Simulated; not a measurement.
`CN[SiH2]F` + `[NH2][AlH2]` → `F[SiH2][NH][AlH2]` + CH₃NH₂  (ligand exchange at the Si–N bond)

Computed with an electronic-structure code on PBE0-D4/def2-TZVP structures; ΔE is electronic, products minus reactants. CBS: MP2 limit from def2 TZ/QZ plus the TZ coupled-cluster correction, frozen cores. This one scheme is used for every species. Functionals use def2-TZVPP. B3LYP here is the variant with VWN-RPA as its local correlation; programs differ in this. Each species was taken in one conformer, which may not be the lowest.

`CN[SiH2]F`:

Cartesian coordinates in Å:
```
C 0.108 0.233 -1.385
N -0.100 0.617 -0.004
Si 0.012 -0.417 1.332
F -1.242 -1.401 1.529
H -0.828 0.039 -1.920
H 0.663 1.002 -1.929
H 0.703 -0.683 -1.422
H -0.568 1.502 0.108
H 0.074 0.419 2.552
H 1.177 -1.310 1.138
```

`[NH2][AlH2]`:

Z-matrix (Å, degrees):
```
N
Al 1 1.766
H 1 1.007 2 124.9
H 1 1.007 2 124.9 3 180.0
H 2 1.583 1 117.9 3 -180.0
H 2 1.583 1 117.9 3 0.0
```

`F[SiH2][NH][AlH2]`:

Z-matrix (Å, degrees):
```
Si
N 1 1.707
F 1 1.603 2 112.0
H 1 1.480 2 108.3 3 117.8
H 1 1.482 2 111.3 3 -117.8
Al 2 1.790 1 128.8 3 -100.2
H 2 1.013 1 114.9 3 77.7
H 6 1.581 2 117.4 1 179.2
H 6 1.579 2 117.5 1 -1.4
```

CH₃NH₂:

Cartesian coordinates in Å:
```
C -0.525 0.188 0.107
N 0.661 -0.553 -0.287
H -0.337 1.166 0.573
H -1.109 -0.410 0.811
H -1.156 0.354 -0.770
H 1.255 -0.726 0.514
H 1.211 -0.020 -0.948
```

```
             level  ΔE (kJ/mol)
            PBE-D4         -0.2
            B97M-V         -2.8
        r2SCAN0-D4         -3.2
          PBE-QIDH         -3.9
             B3LYP         -0.4
  CCSD(T)/def2-SVP         -4.7
SCS-MP2/def2-TZVPP         -4.3
CCSD(T)/def2-TZVPP         -4.7
```

(1) What does CCSD(T)/CBS give? (An estimate is asked.)

Largest T1 diagnostic among the species: 0.012.

Answers

(1) The program gave: -3.7 kJ/mol. The listed levels differ from it by 3.5, 0.9, 0.5, -0.2, 3.3, -1.0, -0.6, -1.0 kJ/mol.

From BLYP to BHLYP (50 % exact exchange), in def2-TZVPP and without D4, ΔE moves by −3.2 kJ/mol. Leaving LDA and LC-ωPBE aside and taking each functional with its dispersion term where it has one, the values, not all of them listed here, spread over 4.9 kJ/mol, from PBE-QIDH to BLYP-D4. LDA lies +4.8 kJ/mol from PBE without D4.

CCSD(T)/CBS has its own doubt, a few kJ/mol and more with outer-core shells, so smaller differences from it don't rank the levels.

Wall-clock times of runs on species here (6 to 10 atoms): CCSD(T)/def2-SVP single point (4 runs), 0.6 to 6 s each on 2 threads; PBE0-D4/def2-TZVPP single point (4 runs), 1.1 to 3.2 s each on 2 threads; LC-wPBE/def2-TZVPP single point (2 runs), 2 to 2.5 s each on 2 threads; r2SCAN0-D4/def2-TZVPP single point (4 runs), 1.9 to 5.5 s each on 2 threads; CCSD(T)/def2-TZVPP single point (4 runs), 7 to 66 s each on 2 threads, plus one NVIDIA H100 GPU for one of the runs; PBE0-D4/def2-TZVP vibrational analysis (4 runs), 25 s to 3.2 min each on 2 threads. They ran on AMD EPYC 7R13 or Arm Neoverse V2 (where recorded). Some hosts and some GPUs were shared with other jobs. The program was a development build.
